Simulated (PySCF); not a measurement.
Frontier orbitals and the lowest excitations

C₄H₁₃AsBF.
Numbering: `[BH3-:1][AsH2+:2][C:3]([CH3:4])([CH3:5])[CH2:6][F:7]` (hydrogens: H8, H9, H10 on B1; H11, H12 on As2; H13, H14, H15 on C4; H16, H17, H18 on C5; H19, H20 on C6)

Structure used (PBE0-D3(BJ)/def2-SVP), in Å, numbered top down from 1:
```xyz
20
C4H13AsBF angstrom
B      2.5627    0.4310    0.4455
As     1.0423   -0.1140   -0.7943
C     -0.7695   -0.0802    0.0020
C     -1.0946    1.3686    0.3561
C     -1.7876   -0.6712   -0.9655
C     -0.6977   -0.9048    1.2782
F     -0.3118   -2.1922    0.9904
H      2.5084   -0.4085    1.3316
H      2.2447    1.5591    0.7939
H      3.5659    0.3756   -0.2455
H      0.8057    0.7314   -2.0257
H      1.0944   -1.4738   -1.4457
H     -0.3281    1.8158    1.0070
H     -1.1789    1.9895   -0.5486
H     -2.0634    1.4196    0.8805
H     -1.7945   -0.1351   -1.9266
H     -1.5818   -1.7338   -1.1583
H     -2.8006   -0.5963   -0.5343
H     -1.6946   -0.9359    1.7548
H      0.0263   -0.4746    1.9898
```

Theory: PySCF 2.14.0, density-fitted response routines, TDDFT PBE0/def2-SVPD, vertical, gas phase, core orbitals frozen in the response. Relativistic effects, spin–orbit coupling among them, are left out although an element past zinc is present.

Kohn–Sham orbitals with the atoms that hold most of them (Löwdin shares over 4%, at most four atoms; ? is withheld):

| orbital | ε (eV) | atoms |
| --- | --- | --- |
| HOMO-3 | -9.58 | As2 16%, C3 16%, C6 15%, F7 11% |
| HOMO-2 | -8.39 | B1 39%, H9 30%, As2 14%, H10 7% |
| HOMO-1 | -8.37 | B1 40%, H8 31%, As2 12%, H10 6% |
| HOMO | -8.14 | ? |
| LUMO | 0.01 | ? |
| LUMO+1 | 0.45 | As2 30%, C3 14%, B1 10%, H12 8% |
| LUMO+2 | 0.67 | As2 36%, H11 16%, H12 15%, C4 5% |

(1) Give the leading atoms of the HOMO.

(2) Which atoms hold the LUMO, and with what shares?

(3) The HOMO–LUMO gap is 8.16 eV. Where does the response calculation put the lowest singlet, and from which orbitals?

Results:

(1) B1 (bonded to As and 3 H) 28%; As2 (bonded to B, C and 2 H) 20%; H10 (bonded to B) 20%; C3 (bonded to As and 3 C) 12%.

(2) As2 (bonded to B, C and 2 H) 21%; H11 (bonded to As) 17%; H12 (bonded to As) 10%; C5 (bonded to C and 3 H) 9%. By element: hydrogen 27% or more, arsenic 21%, carbon 9% or more.

(3) S1 is at 7.07 eV (f = 0.0049), 1.09 eV below the gap, made of HOMO→LUMO (94%). 

Next come S2 at 7.32 eV (f 0.0075), HOMO-2→LUMO (79%), HOMO-2→LUMO+1 (9%); S3 at 7.34 eV (f 0.017), HOMO-1→LUMO (80%); S4 at 7.50 eV (f 0.0034), HOMO→LUMO+2 (91%); S5 at 7.61 eV (f 0.089), HOMO→LUMO+1 (44%), HOMO-1→LUMO+1 (17%), HOMO-2→LUMO+1 (12%).

The run took about 50 s of CPU time (one thread, shared machine).

One conformer stands for the species.

Without π bonds the low states may be Rydberg-like; a valence basis with one diffuse set may place them up to an eV too high.
